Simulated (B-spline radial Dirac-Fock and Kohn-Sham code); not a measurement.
# How the levels of mendelevium move as electrons are removed

Method: multi-electron Dirac-Fock with separately optimised hole states, Breit and Lamb-shift corrections added in first order. Computed with an atomic code on a B-spline grid. Each ion is free and in its tabulated ground configuration. Correlation energy is missing from these numbers.

Reference: Md⁷⁺, [Rn] 5f8, with 2p1/2 27563.1 eV, 4p3/2 1555.2 eV, 4d5/2 1166.0 eV, 5p1/2 512.8 eV, 6s 173.2 eV, Kα1 (K-L3) 124163.9 eV, Kβ1 (K-M3) 139955.0 eV, Lα1 (L3-M5) 16734.9 eV. Shifts from it, in eV (a dash: the subshell is empty, belongs to an open shell averaged over j, or its hole state is left out as unreliable):

```
  ion               configuration   2p1/2   4p3/2   4d5/2   5p1/2     6s    Kα1    Kβ1    Lα1
 Md⁸⁺                    [Rn] 5f7       ?       ?       ?       ?      ?      ?      ?      ?
 Md⁹⁺                    [Rn] 5f6   +51.2   +51.5   +51.4   +49.0  +40.0  -1.29  -2.21  -0.85
Md¹⁰⁺                    [Rn] 5f5   +78.5   +78.8   +78.7   +74.9  +60.8  -2.00  -3.39  -1.30
Md¹²⁺  [Xe] 4f14 5d10 5f7 6s2 6p2  +110.6  +107.5  +107.7  +104.1  +86.1  +1.91  +3.12  +0.98
```

Question: Give the missing shifts for Md⁸⁺.

Answer: 2p1/2 +25.0, 4p3/2 +25.2, 4d5/2 +25.2, 5p1/2 +24.1, 6s +19.7, Kα1 -0.63, Kβ1 -1.08, Lα1 -0.42 (eV).

Over this range L2 (2p1/2) moves by +110.6 eV and Kα1 by +1.9 eV: a line is a difference of two levels that shift in the same direction.
